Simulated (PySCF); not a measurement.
Members of one series of related molecules.

All values: CAM-B3LYP/def2-SVPD (PySCF) at PBE0-D3(BJ)/def2-SVP geometries, gas phase, one conformer each. Core orbitals are frozen in the response; Δα² is half the sum of the squared differences of the principal polarisabilities. The calculation is non-relativistic, for germanium too.

Question: Rank by mean static polarisability, highest first.
A. `O(B(OC)[O][GeH3])C`
B. `COB(NC=O)OC`
C. `C=NB(OC)OC`
D. `O(C)B(OC)OC(C)C`
E. `COB(OC)OC(F)F`
F. `COB(OC)B(F)F`

Answer: D (12.85 Å³), A (11.80 Å³), B (10.46 Å³), C (9.90 Å³), E (9.55 Å³), F (8.92 Å³).

Question: Rank by polarisability anisotropy Δα, highest first.
A. `[CH3:1][O:2][B:3]([O:4][CH3:5])[B:6]([F:7])[F:8]` with C1–O2–B3–O4 -178°, O2–B3–O4–C5 0°
B. `[CH2:1]=[N:2][B:3]([O:4][CH3:5])[O:6][CH3:7]` with C1–N2–B3–O4 65°, N2–B3–O4–C5 173°, N2–B3–O6–C7 4°
C. `[CH3:1][O:2][B:3]([O:4][CH3:5])[O:6][GeH3:7]` with C1–O2–B3–O4 -1°, O2–B3–O4–C5 180°, O2–B3–O6–Ge7 0°
D. `[CH3:1][O:2][B:3]([NH:4][CH:5]=[O:6])[O:7][CH3:8]` with C1–O2–B3–N4 1°, O2–B3–N4–C5 4°, B3–N4–C5–O6 -2°, O2–B3–O7–C8 0°
E. `[CH3:1][O:2][B:3]([O:4][CH3:5])[O:6][CH:7]([F:8])[F:9]` with C1–O2–B3–O4 3°, O2–B3–O4–C5 180°, O2–B3–O6–C7 5°, B3–O6–C7–F8 -153°

Answer: D (4.50 Å³), B (3.30 Å³), C (2.79 Å³), E (2.45 Å³), A (2.23 Å³).

Question: Rank by dipole moment, lowest first.
A. `[CH3:1][O:2][B:3]([NH:4][CH:5]=[O:6])[O:7][CH3:8]` with C1–O2–B3–N4 1°, O2–B3–N4–C5 4°, B3–N4–C5–O6 -2°, O2–B3–O7–C8 0°
B. `[CH2:1]=[N:2][B:3]([O:4][CH3:5])[O:6][CH3:7]` with C1–N2–B3–O4 65°, N2–B3–O4–C5 173°, N2–B3–O6–C7 4°
C. `[CH3:1][O:2][B:3]([O:4][CH3:5])[O:6][CH:7]([F:8])[F:9]` with C1–O2–B3–O4 3°, O2–B3–O4–C5 180°, O2–B3–O6–C7 5°, B3–O6–C7–F8 -153°
D. `[CH3:1][O:2][B:3]([O:4][CH3:5])[O:6][GeH3:7]` with C1–O2–B3–O4 -1°, O2–B3–O4–C5 180°, O2–B3–O6–Ge7 0°
E. `[CH3:1][O:2][B:3]([OH:4])[O:5][CH3:6]` with C1–O2–B3–O4 -1°, O2–B3–O4–H -179°, O2–B3–O5–C6 0°
F. `[CH3:1][O:2][B:3]([O:4][CH3:5])[B:6]([F:7])[F:8]` with C1–O2–B3–O4 -178°, O2–B3–O4–C5 0°

Answer: D (0.14 D), E (0.32 D), B (1.44 D), A (2.23 D), F (2.63 D), C (2.96 D).

All values together:

| SMILES | formula | μ (D) | HOMO (eV) | LUMO (eV) | α (Å³) | Δα (Å³) | electrons | α per electron (Å³) | ΔSCF removal energy (eV) |
| --- | --- | --- | --- | --- | --- | --- | --- | --- | --- |
| COB(OC)B(F)F | C2H6B2F2O2 | 2.63 | -10.04 | 0.73 | 8.92 | 2.23 | 62 | 0.144 | 10.90 |
| COB(OC)[O][GeH3] | C2H9BGeO3 | 0.14 | -9.62 | 0.77 | 11.80 | 2.79 | 82 | 0.144 | 10.42 |
| C=NB(OC)OC | C3H8BNO2 | 1.44 | -8.61 | 0.37 | 9.90 | 3.30 | 54 | 0.183 | 9.46 |
| COB(OC)OC(C)C | C5H13BO3 | 0.23 | -9.56 | 1.02 | 12.85 | 2.26 | 72 | 0.178 | 10.23 |
| COB(NC=O)OC | C3H8BNO3 | 2.23 | -9.24 | 0.74 | 10.46 | 4.50 | 62 | 0.169 | 10.09 |
| COB(O)OC | C2H7BO3 | 0.32 | -9.73 | 0.75 | 7.60 | 2.22 | 48 | 0.158 | 10.63 |
| COB(OC)OC(F)F | C3H7BF2O3 | 2.96 | -10.13 | 0.83 | 9.55 | 2.45 | 72 | 0.133 | 10.99 |

Conformers: `[CH3:1][O:2][B:3]([O:4][CH3:5])[B:6]([F:7])[F:8]` with C1–O2–B3–O4 -178°, O2–B3–O4–C5 0°; `[CH3:1][O:2][B:3]([O:4][CH3:5])[O:6][GeH3:7]` with C1–O2–B3–O4 -1°, O2–B3–O4–C5 180°, O2–B3–O6–Ge7 0°; `[CH2:1]=[N:2][B:3]([O:4][CH3:5])[O:6][CH3:7]` with C1–N2–B3–O4 65°, N2–B3–O4–C5 173°, N2–B3–O6–C7 4°; `[CH3:1][O:2][B:3]([O:4][CH3:5])[O:6][CH:7]([CH3:8])[CH3:9]` with C1–O2–B3–O4 180°, O2–B3–O4–C5 0°, O2–B3–O6–C7 179°, B3–O6–C7–C8 -63°; `[CH3:1][O:2][B:3]([NH:4][CH:5]=[O:6])[O:7][CH3:8]` with C1–O2–B3–N4 1°, O2–B3–N4–C5 4°, B3–N4–C5–O6 -2°, O2–B3–O7–C8 0°; `[CH3:1][O:2][B:3]([OH:4])[O:5][CH3:6]` with C1–O2–B3–O4 -1°, O2–B3–O4–H -179°, O2–B3–O5–C6 0°; `[CH3:1][O:2][B:3]([O:4][CH3:5])[O:6][CH:7]([F:8])[F:9]` with C1–O2–B3–O4 3°, O2–B3–O4–C5 180°, O2–B3–O6–C7 5°, B3–O6–C7–F8 -153°.

Q: By how much does the ΔSCF value exceed −ε(HOMO) over the species that have both?

A: By 0.67 to 0.90 eV, 0.83 eV on average, over 7 species.

Time and hardware: 7 timed runs behind this (TDDFT CAM-B3LYP/def2-SVPD; inputs of 13 to 22 atoms) took 3.8 to 21 min of wall time each (median 7.5 min), on one thread of various Arm Neoverse and Intel Xeon processors. The hosts were shared with other jobs, which can slow a run.
